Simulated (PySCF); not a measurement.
furan (C$_{4}$H$_{4}$O), singlet, at a GFN2-xTB geometry.

PySCF was given this input:
```python
from pyscf import gto, scf, mp

mol = gto.Mole()
mol.atom = '''
    O    -0.00798452   -0.00251073    1.15090764
    C    -0.00772947    1.07855182    0.35476202
    C     0.00283925   -1.08008955    0.35012622
    C     0.00316098    0.71058145   -0.95411083
    C     0.01009858   -0.70641198   -0.95715390
    H    -0.01572036    2.03941226    0.82982610
    H     0.00426721   -2.04301371    0.82105887
    H     0.00592920    1.35759045   -1.80703656
    H     0.01918407   -1.34969359   -1.81285061
'''
mol.basis = '6-311g**'
mol.verbose = 4
mol.build()

mf = scf.RHF(mol)
mf.kernel()

pt = mp.MP2(mf, frozen=5)
pt.kernel()
print('E(MP2) = %.10f' % pt.e_tot)
```

### Question
Give the nuclear repulsion energy at the level MP2/6-311G** run with PySCF.

### Answer
162.2115 Eh

### Question
What SCF-reference HOMO-LUMO gap does MP2/6-311G** give?

### Answer
12.95 eV

### Question
What SCF-reference dipole moment does MP2/6-311G** give?

### Answer
0.73 D
